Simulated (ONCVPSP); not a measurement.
## tin: ONCV pseudisation with LDA (Perdew-Wang 92), scalar-relativistic reference atom.

| Quantity | Value |
| --- | --- |
| Element | Sn |
| Generator | ONCVPSP 4.0.1 |
| Type | optimised norm-conserving Vanderbilt (ONCV) |
| Functional | LDA (Perdew-Wang 92) |
| Relativity | scalar-relativistic |
| Frozen core | [Kr] |
| Valence charge | 14 |
| Reference configuration | 4d10 5s2 5p2 |
| Partial waves | 5s: rc 2.05 bohr, ncon 3, nbas 6, qcut 4.1 1/bohr, 1 projector; 5p: rc 2.75 bohr, ncon 4, nbas 7, qcut 2.7 1/bohr, 2 projectors, debl 3 Ha; 4d: rc 1.20 bohr, ncon 4, nbas 9, qcut 11.3 1/bohr, 1 projector; f scattering state at 0.14 Ha: rc 2.85 bohr, ncon 4, nbas 8, qcut 3.7 1/bohr, 2 projectors, debl 2 Ha |
| Local potential | polynomial inside 1.15 bohr (lpopt 3, dvloc0 1 Ha) |
| Core correction | Teter function, fcfact 5.5, rcfact 1.35 |

All-electron outer shells of the reference configuration (LDA (PZ), scalar-relativistic, ld1.x):

```
shell  level (eV)  outermost node (bohr)  outermost maximum (bohr)
   4s     -133.65                   0.40                      0.74
   4p      -89.56                   0.41                      0.79
   4d      -25.90                   0.39                      0.88
   5s      -10.81                   0.98                      2.01
   5p       -3.87                   1.09                      2.55
```

Task: Does the generator finish with these settings?

Result: No. ONCVPSP 4.0.1 stopped with "ERROR pspot: first pseudo wave function has node, program will stop": the optimised pseudo-wave of the first projector has a node, so the radial equation cannot be inverted for a potential. It happened in the s channel.

Cost: the ONCVPSP run behind this lasted 0.23 s of wall time on one thread (processor not recorded).
